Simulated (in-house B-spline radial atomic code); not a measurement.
**Excitations of U⁶⁺ by several methods**

Full response, energies in eV; labels give the largest channel, * marks a mixed state, a dash one above the method's threshold, and an imaginary frequency an unstable closed-shell reference. Computed with a B-spline radial code for spherical atoms: linear response of the closed shell [Xe] 4f14 5d10 6s2 6p6 with each method's own kernel (bare exchange for TDHF, static screening on G0W0 levels for BSE, the adiabatic kernel for functionals); scalar-relativistic (spin-free one-electron X2C), finite nucleus, no spin-orbit coupling, no double excitations, S, P, D and F terms only; shells from n = 4 respond. Only terms of natural parity with L up to 3 were computed.

Spin-orbit coupling is strong here, so these LS terms don't match observed levels.

```tsv
method	6p → 5f 3D	6p → 5f 1D	6p → 6d 3P	α (bohr³)
TDHF	?	?	?	?
BSE on G0W0@HF	?	?	?	?
LDA VWN5	13.714	16.672	28.825	4.909
PBE	13.443	16.579	28.407	4.95
PBE0	13.871	17.037	28.557	4.929
B3LYP (VWN-RPA)	13.882	16.992	28.522	4.93
CAM-B3LYP	13.963	17.074	28.550	4.923
LC-wPBE	13.679	16.846	28.482	4.931
wB97X	13.628	16.792	28.783	4.951
HSE06	13.827	16.999	28.495	4.942
BHandHLYP	14.352	17.529	28.581	4.916
BLYP	13.529	16.643	28.321	4.951
PBEsol	13.535	16.636	28.521	4.93
BP86	13.516	16.627	28.538	4.936
LDA exchange-only	13.680	16.894	28.132	4.955
B97-1	13.762	16.890	28.809	4.934
RPBE	13.384	16.548	28.340	4.958
OLYP	13.058	16.250	28.259	4.919
```

(1) What does BSE on G0W0@HF give?

(2) What does TDHF give?

Results:

(1) 6p → 5f 3D: 14.518; 6p → 5f 1D: 17.825; 6p → 6d 3P: 28.885; α: 4.812 (eV, bohr³).

(2) 6p → 5f 3D: 15.066; 6p → 5f 1D: 18.505; 6p → 6d 3P: 28.454; α: 4.914 (eV, bohr³).

Cost: 18 timed runs behind this took 2 to 3.9 s of wall time each (median 2.9 s), on one thread of AMD EPYC 9R45 (Zen 5). The hosts were shared, so the times are rough.
